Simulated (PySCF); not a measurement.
Method: PBE-D3(BJ)/def2-TZVP // B3LYP-D3(BJ)/def2-TZVP in PySCF. Isolated molecules, 0 K electronic values unless said otherwise. One relaxed conformer stands for a flexible species; it need not be the lowest. Delta-SCF ions had no search for a lower state. Excitations are Tamm–Dancoff values on a coarser integration grid. The basis has no diffuse functions, so Rydberg states are missing or too high.

Reference species (SMILES): `C=CBr` (neutral, multiplicity 1).

```
Quantity                                   Value
--------------------------------------  --------
S1–T1 gap (TDA)                          1.47 eV
vertical ionisation energy (Delta-SCF)   9.60 eV
T1 excitation (TDA)                      4.19 eV
LUMO                                    -1.37 eV
```

Changed species: `C=CC(C)=O` (C–C–C–O torsion 0°) (X = acetyl; the reference has X = bromo).

Problem. What does the change do to the S1–T1 gap (TDA), vertical ionisation energy (Delta-SCF), T1 excitation (TDA) and LUMO?

Solution. the S1–T1 gap (TDA) falls by 1.04 eV, to 0.43 eV; the vertical ionisation energy (Delta-SCF) falls by 0.26 eV, to 9.34 eV; the T1 excitation (TDA) drops by 1.41 eV, to 2.78 eV; the LUMO drops by 1.31 eV, to -2.68 eV.
